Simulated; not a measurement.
Compare A (`B[O][AlH][CH3]`) with its isomer B (`BO[CH2][AlH2]`).

Gas-phase electronic energies from the program, PBE0-D4/def2-TZVP geometries. CCSD(T)/CBS adds triple-zeta CCSD(T) − MP2 to the extrapolated MP2 energy (def2 sets, frozen cores). DFT in def2-TZVPP. B3LYP here is the variant with VWN-RPA as its local correlation; programs differ in this. Each species was taken in one conformer, which may not be the lowest.

A:

```xyz
10

B     1.715    1.360   -1.029
O     1.007    0.354   -0.523
Al    0.107   -0.925    0.119
C    -1.650   -0.562    0.856
H     1.603    1.641   -2.196
H     2.461    1.983   -0.316
H     0.797   -2.345    0.060
H    -1.911    0.498    0.807
H    -1.707   -0.877    1.903
H    -2.421   -1.126    0.321
```

B:

Z-matrix (Å, degrees):
```
C
O 1 1.429
Al 1 1.979 2 112.7
H 1 1.100 2 110.1 3 -124.1
H 1 1.097 2 107.5 3 121.3
B 2 1.337 1 122.8 3 113.5
H 3 1.588 1 117.6 2 169.9
H 3 1.584 1 120.4 2 -11.2
H 6 1.205 2 120.2 1 0.8
H 6 1.197 2 117.0 1 -179.1
```

Problem. Which is lower in electronic energy at CCSD(T)/CBS, and by how much? (An estimate is asked.)

Solution. The program gave: A, by 260.7 kJ/mol.

Problem. Give E(B) − E(A) in kJ/mol with BLYP-D4, B2PLYP, B3LYP-D4, PBE0-D4, ωB97M-V, PBE-D4, CCSD(T)/def2-SVP. (Best estimate.)

Solution. The program gave: BLYP-D4 248.9, B2PLYP 261.9, B3LYP-D4 255.4, PBE0-D4 251.5, ωB97M-V 256.7, PBE-D4 244.2, CCSD(T)/def2-SVP 245.7. None reverses the order clearly.

Problem. Does the order hold for the free energy at 298.15 K (harmonic terms from PBE0-D4)? (Best estimate.)

Solution. The calculation gave: Yes: G(B) − G(A) = +260.5 kJ/mol, for one conformer each. Modes under 60 cm⁻¹, often nearly free rotors, make the harmonic entropy too high.

Largest T1 diagnostic: 0.014.

At CCSD(T), def2-SVP lies −15.0 kJ/mol from the extrapolated value and def2-TZVPP −2.9 kJ/mol. From BLYP to BHLYP (50 % exact exchange), in def2-TZVPP and without D4, E(B) − E(A) moves by +12.1 kJ/mol.

Wall times of runs on species here (10 atoms): BLYP-D4/def2-TZVPP single point (2 runs), 2.4 to 2.5 s each; PBE0-D4/def2-TZVPP single point (2 runs), 3.3 to 4 s each; B3LYP-D4/def2-TZVPP single point (2 runs), 5.5 to 6.5 s each; B97M-V/def2-TZVPP single point (2 runs), 9 to 12 s each; PBE0-D4/def2-TZVP relaxation (2 runs), 45 s to 1.7 min each; PBE0-D4/def2-TZVP vibrational analysis (2 runs), 2.2 to 2.4 min each. They ran on 2 threads of Arm Neoverse V1 or Intel Xeon Platinum 8259CL. The hosts were shared with other jobs. The program was a development build.
